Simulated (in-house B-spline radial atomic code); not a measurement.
# Removing one electron from the astatine ion At⁴⁹⁺

Closed shell [Ar] 3d10 4s2 4p6. Computed with an all-electron radial atomic-structure program (B-spline basis): Koopmans values of Dirac-Hartree-Fock plus a diagonal self-energy, in second order or with its direct term screened (direct RPA, with the hole-particle interaction, or full time-dependent Hartree-Fock), linearised in energy; no-pair Dirac-Coulomb Hamiltonian, finite nucleus. Shifts add to the Koopmans value (the ΔSCF shift is orbital relaxation alone); the final value takes TDHF screening with Breit and QED.

Command:
```bash
python run_mb.py task.json out
```
Settings (nuclear radius in fm, box in bohr, cutoff in hartree):
```
basis_form          2
Z                   85
core_configuration  [Ar] 3d10 4s2 4p6
rms_radius          5.53912
mass_number         210
speed_of_light      137.036
box_radius          2.569
lmax                7
intervals           56
virtual_cutoff      28900.0
```

Cost of the run: 17 s on 1 thread of Intel(R) Xeon(R) 6975P-C (shared host).

Energies in eV:

| subshell | Koopmans | ΔSCF shift | second order | direct RPA | hole-particle | TDHF | Breit + QED | final |
| --- | --- | --- | --- | --- | --- | --- | --- | --- |
| 4p3/2 | 2844.51 | -0.669 | ? | ? | ? | ? | ? | ? |

(1) What does the self-energy do to 4p3/2?

Results:

(1) It shifts the removal energy by 1.740 eV in second order, 1.413 with direct RPA, 1.489 with the hole-particle term and 1.556 with TDHF screening (quasi-particle weight 0.994); Breit and QED add -2.977 eV. The final value is 2843.09 eV, against 2841 ± 4 eV (NIST, tabulated theory).
